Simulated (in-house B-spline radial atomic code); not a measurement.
**No V (No4+): [Rn] 5f12**

Method: Dirac-Hartree-Fock, average of configuration, Fermi nucleus of rms radius 5.89892 fm. Calculated with an all-electron radial atomic-structure program (B-spline basis).

Effective charges: Z_r = [3n² - l(l+1)]/(2<r>) from the radius, Z_e = n√(-2ε) from the energy, and Slater's rules. Values are occupation-weighted means over j. An effective charge above Z reflects the relativistic contraction of the inner shells.

| shell | electrons | ε (eV) | <r> (bohr) | Z_r | Z_e | Slater |
| --- | --- | --- | --- | --- | --- | --- |
| 1s | 2 | -150440 | 0.01162 | 129.09 | 105.15 | 101.70 |
| 2s | 2 | -29516 | 0.04783 | 125.45 | 93.15 | 97.85 |
| 2p | 6 | -24223 | 0.04588 | 108.99 | 84.39 | 97.85 |
| 3s | 2 | -7817.9 | 0.1252 | 107.79 | 71.91 | 90.75 |
| 3p | 6 | -6341.8 | 0.1308 | 95.59 | 64.77 | 90.75 |
| 3d | 10 | -4969.2 | 0.1217 | 86.26 | 57.33 | 80.85 |
| 4s | 2 | -2191 | 0.2699 | 88.92 | 50.76 | 74.25 |
| 4p | 6 | -1696.9 | 0.2922 | 78.72 | 44.67 | 74.25 |
| 4d | 10 | -1182.7 | 0.3049 | 68.87 | 37.29 | 62.85 |
| 4f | 14 | -711.27 | 0.2945 | 61.12 | 28.92 | 51.45 |
| 5s | 2 | -563.11 | 0.5498 | 68.21 | 32.17 | 44.35 |
| 5p | 6 | -399.43 | 0.618 | 59.06 | 27.09 | 44.35 |
| 5d | 10 | -219.64 | 0.7182 | 48.04 | 20.09 | 30.85 |
| 6s | 2 | -123.08 | 1.196 | 45.15 | 18.05 | 14.05 |
| 6p | 6 | -78.809 | 1.45 | 36.55 | 14.44 | 14.05 |
| 5f | 12 | -62.959 | 0.9669 | 32.58 | 10.76 | 20.15 |

The least bound orbital is 5f7/2 at -61.8 eV, while the most diffuse is 6p3/2 (<r> = 1.526 bohr against 0.978 bohr): energy order and size order differ.

Spin-orbit splittings of the orbital energies (j = l + 1/2 above j = l - 1/2 when positive): 2p 6492 eV, 3p 1549 eV, 3d 290.8 eV, 4p 428.9 eV, 4d 75.63 eV, 4f 21 eV, 5p 112 eV, 5d 17.01 eV, 6p 20.75 eV, 5f 2.698 eV.

For the 1s electron the small component carries 16.3 % of the norm, the zero-frequency Breit interaction raises the level by 739.2 eV, self-energy by 541.2 eV, and vacuum polarisation lowers it by 159.3 eV.

The density falls to 0.001 bohr⁻³ at 3.101 bohr; Σ<r²> = 43.426 bohr² gives, by the non-relativistic formula and without the paramagnetism of open shells, a Langevin diamagnetic susceptibility of -34.39×10⁻⁶ cm³/mol.

Time and hardware: a run of the calculation behind this needed 2 s (wall time) on one thread (processor not recorded).
